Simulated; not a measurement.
Results of a calculation; reference values are marked as such.
Species: Fm XCI. Configuration: [Ne] (the NIST ground configuration). Level of theory: scalar-relativistic Kohn-Sham, LB94 model potential, spin-polarised, spherical densities, finite nucleus; Fermi nuclear charge, rms radius 5.89 fm (estimated from 0.836 A^(1/3) + 0.57 fm) (a radial shooting solver on a logarithmic mesh with Libxc functionals).

Unscreened Slater integrals over Kohn-Sham orbitals (eV). They are taken over the spin-up orbitals.

| integral | value |
|---|---|
| F0(2p,2p) | 524.75 |
| F2(2p,2p) | 245.74 |
| F0(2p,2s) | 506.28 |
| G1(2p,2s) | 297.22 |
| F0(2p,1s) | 721.89 |
| G1(2p,1s) | 133.50 |
| F0(2s,2s) | 497.05 |
| F0(2s,1s) | 716.52 |
| G0(2s,1s) | 80.155 |
| F0(1s,1s) | 2199.4 |

Cost: the calculation behind this took 0.1 s of wall time on one thread (processor not recorded).
